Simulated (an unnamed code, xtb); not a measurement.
One start, two levels: H9NSi3 (intended: SMILES [SiH3]N[SiH2][SiH3]), force-field geometry of the drawing.

```xyz
13

Si    -1.3708     1.2020    -0.7944
N      0.2357     0.5763    -1.2826
Si     1.1356     0.1340     0.2035
Si     0.4076    -1.8276     0.9920
H     -2.1013     1.6463    -1.9904
H     -1.2091     2.3438     0.1191
H     -2.1420     0.1397    -0.1316
H      0.7476     1.3772    -1.7153
H      2.5628     0.0008    -0.1239
H      0.9864     1.1777     1.2301
H      1.2019    -2.2047     2.1704
H      0.5529    -2.8550    -0.0497
H     -1.0075    -1.7105     1.3729
```
Charge 0, spin multiplicity 1.

With GFN2-xTB in xtb the first stationary point (minimum) lies 10.9 kcal/mol below the start; the intended bonds are there; point group C1.

What does B3LYP (VWN5)-D3(BJ)/def2-TZVP, restricted in the unnamed code give from the same start?

The same connectivity: the first stationary point (minimum) lies 9.71 kcal/mol below the start; the intended bonds are there; point group C1.
Bonds (Å): Si1–N2 1.729, Si1–H5 1.483, Si1–H6 1.486, Si1–H7 1.480, N2–Si3 1.737, N2–H8 1.013, Si3–Si4 2.347, Si3–H9 1.487, Si3–H10 1.489, Si4–H11 1.485, Si4–H12 1.483, Si4–H13 1.483; angles (°): N2–Si1–H5 109.9, N2–Si1–H6 113.5, N2–Si1–H7 107.6, H5–Si1–H6 107.6, H5–Si1–H7 110.1, H6–Si1–H7 108.2, Si1–N2–Si3 130.2, Si1–N2–H8 114.9, Si3–N2–H8 114.5, N2–Si3–Si4 111.7, N2–Si3–H9 109.4, N2–Si3–H10 112.1, Si4–Si3–H9 109.3, Si4–Si3–H10 108.1 (the first ones only).  Bonds are judged by distance (1.2 times the sum of covalent radii, 1.32 for bridging hydrogen, 1.5 where pieces are held stiffly; atoms across a flat four-ring of two O, N, S or halogen bridges, and doubly bridged s-block atoms, are not joined).
